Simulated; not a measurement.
Someone proposes this structure and relaxes it. ClH5Si3, drawn as [SiH2]=[Si]([SiH3])Cl.

```xyz
9

Si     1.9754    -0.5182     0.0477
Cl     0.6562     2.7929    -0.1495
Si    -1.6909    -0.1261    -0.0091
Si     0.3743     0.7216    -0.0367
H      1.7727    -1.9723     0.1269
H      3.3365     0.0379     0.0296
H     -2.6693     0.9693    -0.0795
H     -1.8661    -1.0194    -1.1637
H     -1.8889    -0.8857     1.2342
```
Charge 0, spin multiplicity 1.

**Question.** Where does a relaxation with B3LYP (VWN5)/def2-TZVP, restricted take it?

**Answer.** After 9 energy evaluations the energy has fallen by 6.31 kcal/mol and the intended bonds are there. The end point (Cs): saddle of order 2, 143i, 104i cm⁻¹. The lowest imaginary mode moves mainly H5, H9, H8, H6. The symmetry of the start probably held the run here.
Pushed off the saddle, the structure relaxes by a further 2.45 kcal/mol and now the bonds are those of the previous point (now against before: Si–Si 2.19/2.34 against 2.14/2.34 Å; Cl–Si–Si–H torsions 35/53/67/170/174° against 0/120/180°). The end point (C1): minimum.

Final geometry:
Bond lengths (Å): Si1–Si4 2.186, Si1–H5 1.483, Si1–H6 1.482, Cl2–Si4 2.079, Si3–Si4 2.345, Si3–H7 1.482, Si3–H8 1.482, Si3–H9 1.482; angles (°): Si4–Si1–H5 113.2, Si4–Si1–H6 119.4, H5–Si1–H6 112.0, Si4–Si3–H7 109.1, Si4–Si3–H8 107.6, Si4–Si3–H9 111.5, H7–Si3–H8 109.5, H7–Si3–H9 109.0, H8–Si3–H9 110.2, Si1–Si4–Cl2 118.1, Si1–Si4–Si3 120.9, Cl2–Si4–Si3 110.7.

Another start of this set ends 8.72 kcal/mol lower at this level (Cl[SiH]1[SiH2][SiH2]1; Cs). Bonds are judged by distance (1.2 times the sum of covalent radii, 1.32 for bridging hydrogen, 1.5 where pieces are held stiffly; atoms across a flat four-ring of two O, N, S or halogen bridges, and doubly bridged s-block atoms, are not joined).
